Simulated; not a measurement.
Bonds to the group Y in Y-SnCl3. All species are isolated molecules in the gas phase. Each species was relaxed from one start; no search for lower structures was made at this level. In the def2 sets, heavy atoms carry core potentials. Strings in code marks are SMILES.

The HOMO–LUMO gap from two functionals at the same geometries (PBE0-D3(BJ)/def2-SVP), both: PBE-D3(BJ)/def2-TZVP and B3LYP-D3(BJ)/def2-TZVP. B3LYP has the VWN-RPA correlation part, as in Gaussian.

| species | PBE-D3(BJ)/def2-TZVP (eV) | B3LYP-D3(BJ)/def2-TZVP (eV) |
|---|---|---|
| Y = isopropyl (`C[CH]([Sn]([Cl])([Cl])[Cl])C`) | 4.19 | 5.75 |
| Y = n-butyl | 4.37 | 5.96 |
| Y = tert-butyl | 4.00 | 5.51 |
| Y = vinyl (`C=[CH][Sn]([Cl])([Cl])[Cl]`) | 4.57 | 6.23 |
| Y = phenyl (`[Cl][Sn]([Cl])([Cl])[c]1ccccc1`) | 4.00 | 5.36 |
| Y = 2,2,2-trifluoroethyl (`FC(F)(F)[CH2][Sn]([Cl])([Cl])[Cl]`) | 4.48 | 6.23 |

Over these rows, drawn at random from the members with no instability flagged (it was tested for open shells, ions and some series alone), PBE minus B3LYP-D3(BJ): mean -1.57 eV, from -1.75 eV to -1.36 eV.
